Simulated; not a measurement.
Reactions of AsH5OSi (`[SiH3]O[AsH2]`).

Program: an electronic-structure code. Geometries: PBE0-D4/def2-TZVP. ΔE: electronic, gas phase. CCSD(T)/CBS adds triple-zeta CCSD(T) − MP2 to the extrapolated MP2 energy (def2 sets, frozen cores). This one scheme is used for every species. Functionals use def2-TZVPP. For As, Ge, Se outer-core shells are correlated without core-valence functions, which leaves a few kJ/mol of doubt a bond. Scalar relativity is left out up to krypton. One conformer a species, not always the lowest.

```
                                                                  reaction  ωB97M-V (kJ/mol)  r2SCAN-D4 (kJ/mol)  CCSD(T)/CBS(def2) (kJ/mol)
                               `[SiH3]O[AsH2]` + H₂ → `[AsH3]` + `O[SiH3]`               -47                 -47                         -49
   `[SiH3]O[AsH2]` + `O[Si](O)(Cl)Cl` → `O[Si](Cl)(Cl)O[SiH3]` + `O[AsH2]`               -12                 -13                         -14
             `[SiH3]O[AsH2]` + `CN[SiH3]` → `CN([SiH3])[AsH2]` + `O[SiH3]`                 5                   6                           0
                       `[SiH3]O[AsH2]` + `CBS` → `CB([SiH3])S` + `O[AsH2]`               109                 100                         106
                       `[SiH3]O[AsH2]` + `CCCO` → `CCCO[SiH3]` + `O[AsH2]`                 3                   2                           4
`[SiH3]O[AsH2]` + `[F][GeH2][AlH2]` → `[F][GeH]([AlH2])[SiH3]` + `O[AsH2]`                74                  66                          72
           `[SiH3]O[AsH2]` + `S[S][GeH3]` → `[GeH3][S]S[AsH2]` + `O[SiH3]`               -48                 -54                         -53
                  `[SiH3]O[AsH2]` + `CC[SeH]` → `CC[Se][SiH3]` + `O[AsH2]`                34                  29                          32
                       `[SiH3]O[AsH2]` + SiH₄ → `[SiH3][AsH2]` + `O[SiH3]`               -53                 -60                         -59
                 `[SiH3]O[AsH2]` + `CCB(O)S` → `CCB(S)O[SiH3]` + `O[AsH2]`                 7                   7                           6
```

Largest T1 diagnostic: 0.014, for `CB([SiH3])S`.

Wall times of runs on species here (2 to 15 atoms): PBE0-D4/def2-TZVPP single point (23 runs), 0.05 to 11 s each on 2 to 4 threads, plus one NVIDIA H100 GPU for 2 of the runs; B97M-V/def2-TZVPP single point (18 runs), 0.15 to 19 s each on 2 to 4 threads; PBE0-D4/def2-TZVP relaxation (23 runs), 0.15 s to 2.2 min each on 2 to 4 threads, plus one NVIDIA H100 GPU for 2 of the runs; PBE0-D4/def2-TZVP vibrational analysis (18 runs), 0.15 s to 3.4 min each on 2 to 4 threads. They ran on various AMD EPYC, Arm Neoverse and Intel Xeon processors (where recorded). Some hosts and some GPUs were shared, and the program was a development build.
